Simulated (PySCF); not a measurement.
NICS in one family of compounds.

Definitions: NICS(0) = −σiso at the ring centroid; NICS(1) = −σiso and NICS(1)zz = −σzz at ±1 Å along the ring normal z. Level: GIAO PBE0/pcSseg-1 (PySCF, non-relativistic, gas phase) on the GFN2-xTB geometries, one conformer each. Atom numbers follow the mapped SMILES.

**Question.** Order these rings by mean NICS(1)zz, lowest (most negative) first (ppm).
A. ring N3–C4–P5–C6–C10 in `[CH3:1][CH2:2][n:3]1[cH:4][p:5][c:6]([N:7]([CH3:8])[CH3:9])[cH:10]1`
B. ring C3–C4–N5–C8–P9 in `[CH:1]#[C:2][c:3]1[cH:4][n:5]([CH2:6][CH3:7])[cH:8][p:9]1`
C. ring N3–C4–P5–C6–C11 in `[CH3:1][CH2:2][n:3]1[cH:4][p:5][c:6]([C:7]([F:8])([F:9])[F:10])[cH:11]1`

**Answer.** C (-26.9), B (-25.7), A (-24.4).

```csv
SMILES,ring,NICS(0),NICS(1),NICS(1)zz,HOMA,rms pucker (Å),ring atoms with four or more neighbours
CCn1cpc(C(F)(F)F)c1,5-membered ring with N and P; formal bonds all aromatic,-12.9,-11.1,-26.9,0.86,0.00,0
C#Cc1cn(CC)cp1,5-membered ring with N and P; formal bonds all aromatic,-12.8,-10.8,-25.7,0.81,0.00,0
CCn1cpc(N(C)C)c1,5-membered ring with N and P; formal bonds all aromatic,-12.6,-10.3,-24.4,0.79,0.00,0
```

NICS(0) gives the same order. The isotropic NICS(1) gives the same order. HOMA uses Krygowski's 1993 parameters. NICS(1) and NICS(1)zz are means over the two faces.

Timing: 3 timed runs behind this (PBE0/pcSseg-1 NMR shielding; inputs of 17 to 23 atoms) took 33 to 68 s of wall time each, on one thread of Arm Neoverse V1 or Arm Neoverse V2 (where recorded). Some hosts were shared with other jobs.
